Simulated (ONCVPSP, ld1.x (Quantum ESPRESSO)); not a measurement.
**Hardness and transferability of assorted potentials**

Generated with ld1.x 7.5 (TM, RRKJ, ultrasoft, PAW), atompaw 4.2 or ONCVPSP 4.0.1. The cutoff is in Ry: for ld1.x and atompaw files where the sum of valence levels is converged to 10 mRy in a Bessel basis, for ONCV files where the hardest occupied wave has 1 mHa per electron of residual kinetic energy. The error is the largest all-electron minus pseudo excitation energy over each file’s own test configurations (ionisations up to +4, promotions, holes and added fractions of an electron), all of which were solved. The labels leave out finer settings (local radius, basis sizes, second energies), which also bear on the numbers. Spin-polarised tests are not counted. The rows are a selection from randomly drawn settings: files with unsolved tests, undetermined cutoffs or missed reference levels are left out.

A true bound ghost makes a file unfit for plane-wave use even where its test errors are small: the radial tests pick states by their node count and pass the ghost by.

```csv
element,potential,cutoff (Ry),largest error (meV),bound ghosts
He,"TM, PBE, scalar-relativistic, rc 0.75/0.65 (sp), local smoothed, core correction no, reference 1s2",100,+17,none
V,"ONCV, PBEsol, scalar-relativistic, rc 3.38/1.15/1.90 (spd), local smoothed, core correction no, reference 3p6 3d3 4s2, qcut 2/15/7.9, projectors 2/2/3",97,+141,s
Cu,"ONCV, PBE, fully relativistic, rc 0.70/0.90/1.50 (spd), local smoothed, core correction yes, reference 3s2 3p6 3d9, qcut 7.4/16.8/12.2, projectors 2/2/3",498,+343,none
Cu,"ONCV, PBEsol, scalar-relativistic, rc 1.30/0.65/1.40/1.25 (spdf), local smoothed, core correction yes, reference 3s2 3p6 3d9 4s2, qcut 8.4/10.7/9.5/7.7, projectors 2/2/2/2",360,+62,none
Ba,"ONCV, PBE, scalar-relativistic, rc 2.45/2.55/2.45 (spd), local smoothed, core correction yes, reference 5s2 5p6 6s2, qcut 5.7/6.8/3.6, projectors 2/2/2",22,-13,none
Ce,"ONCV, PBE, fully relativistic, rc 2.40/2.30/3.00/1.55 (spdf), local smoothed, core correction yes, reference 4f0.5 5s2 5p6 5d1.5 6s2, qcut 5.7/6.8/5.4/9.9, projectors 2/2/1/1",91,+69,s
Au,"PAW, LDA (PZ), scalar-relativistic, rc 2.40/2.65/1.80 (spd), local smoothed, core correction yes, reference 5d10 6s1 6p0",35,-601,none
U,"ONCV, LDA (Perdew-Zunger), scalar-relativistic, rc 2.65/3.00/2.85/1.70 (spdf), local smoothed, core correction yes, reference 5f2 6s2 6p6 6d2 7s2, qcut 5.8/5.5/3.7/11.8, projectors 2/2/2/2",91,-101,none
```

Fill in the row for Ga: ONCV, PBE, scalar-relativistic, rc 1.80/2.05 (sp), local s, core correction yes, reference 4s2 4p1, qcut 4.1/4.6, projectors 0/1.

cutoff 15 Ry, largest error -544 meV, bound ghosts: none.

Time and hardware: 9 timed runs behind this took 1.4 to 8.8 s of wall time each (median 5.3 s), on one thread (processor not recorded).
